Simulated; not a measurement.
PBE against PBE0 for [VO]+. Each level is taken at its own relaxed geometries (where no basis is named, def2-TZVP; DFT functionals carry a dispersion term only where D3 is named; B3LYP without a tag has the VWN-RPA local term).

The structure compared is the lowest at PBE0 among those that both levels reach and that pass the checks made (modes over 15 cm⁻¹, clear bonding, no singlet with degenerate open orbitals and, where defined, T1 under 0.022 for singlets or 0.03 for open shells and <S²> within 0.1 of the pure value). Its geometry at PBE:

```xyz
2

V     -0.0029    -0.0023    -0.7728
O      0.0029     0.0023     0.7728
```
Charge +1, spin multiplicity 3.

| quantity | B3LYP/6-31G* | LDA/6-31G* | PBE | r2SCAN | B3LYP (VWN5) | PBE0 | CAM-B3LYP |
|---|---|---|---|---|---|---|---|
| quintet above triplet (kcal/mol) | 64.8 | 95.0 | 78.0 | 64.6 | 62.2 | ___ | 59.6 |
| mean O–V bond of the triplet (Å) | 1.534 | 1.526 | 1.546 | 1.540 | 1.537 | ___ | 1.525 |
| highest mode of the triplet (cm⁻¹) | 1175 | 1187 | 1112 | 1124 | 1140 | ___ | 1181 |

Q: Estimate the withheld PBE0 values from the levels shown.

A: 
- quintet above triplet (kcal/mol), PBE0: 60.7
- mean O–V bond of the triplet (Å), PBE0: 1.525
- highest mode of the triplet (cm⁻¹), PBE0: 1165

PBE − PBE0: quintet above triplet (kcal/mol) +17.3; mean O–V bond of the triplet (Å) +0.021; highest mode of the triplet (cm⁻¹) -53.

Energy differences are electronic, without zero-point terms. Open shells are unrestricted. Multiplicity 1 is left out (<S²> = 1.001 at PBE0). The multiplicity alone is fixed; the levels may sit in different spatial states. CCSD(T) was run as well and its T1 diagnostic is 0.039 or more at all its ends: a warning sign that the checks above can't see in DFT.

PBE0 is itself an approximate functional, so these are differences between two approximations. Differences are taken before rounding.
Like structures have the same bonds, angles within 12° and torsions within 30°; open shells and d-metal species must also agree within 0.045 Å and 12 % in the top mode, and such a diatomic may not be both longer by over 0.015 Å and stiffer by over 3 % at one level, to screen out the grossest mismatches of electronic state.
Bonds are judged by distance (1.2 times the sum of covalent radii, 1.32 for bridging hydrogen, 1.5 where pieces are held stiffly; atoms across a flat four-ring of two O, N, S or halogen bridges, and doubly bridged s-block atoms, are not joined).
